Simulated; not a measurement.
I2In, charge +1, triplet, geometry from GFN2-xTB of the parent state (such geometries of metal compounds can be far from the true shape) (a higher spin typed on purpose: for a closed-shell molecule this is an excited state) (core potentials on I, In); PBE/def2-SVP.

Here is a job for the program.
Input:
```yaml
crystal:
  periodic: [false, false, false]
  atoms:
    - {symbol: In, position_ang: [0.00000000, 0.00000000, 0.00000000]}
    - {symbol: I, position_ang: [-0.00000000, -0.00000000, -2.71854578]}
    - {symbol: I, position_ang: [0.00000000, 0.00000000, 2.71854578]}
basis:
  gaussian:
    orbitals: def2-SVP
hamiltonian:
  xc: pbe
total_charge: 1
magnetization: {spin_polarized: false, initial_magnetization: 2}
```

Task: What does the program print? Leave out banner, timings and long lists.

Result: 
```
Functional definition: PBE
948 factors; their error is unknown
mean field evaluation 1: about -21366.9273 eV, gradient 1.8e1 eV
mean field evaluation 2: about -21365.2887 eV, gradient 2.8e1 eV
mean field evaluation 4: about -21368.1566 eV, gradient 2.5e0 eV
mean field evaluation 8: about -21368.1564 eV, gradient 2.5e0 eV
mean field evaluation 16: about -21368.1837 eV, gradient 4.7e-5 eV
mean field evaluation 32: about -21365.4929 eV, gradient 6.5e0 eV
mean field evaluation 64: about -21367.9385 eV, gradient 3.2e0 eV
mean field evaluation 96: about -21364.9908 eV, gradient 1.5e1 eV
mean field -21368.18366743 eV, -785.2662659030 hartree, gradient 2.3e-8 eV, S^2 2.000000; 8 other end points of the search recorded, 0 dependent functions left out
reference -21368.18369970 eV, -785.2662670888 hartree; 36, 34 occupied and 42, 44 virtual orbitals, 948 factors
Total energy: -21368.18369970 eV, -785.2662670888 hartree
```
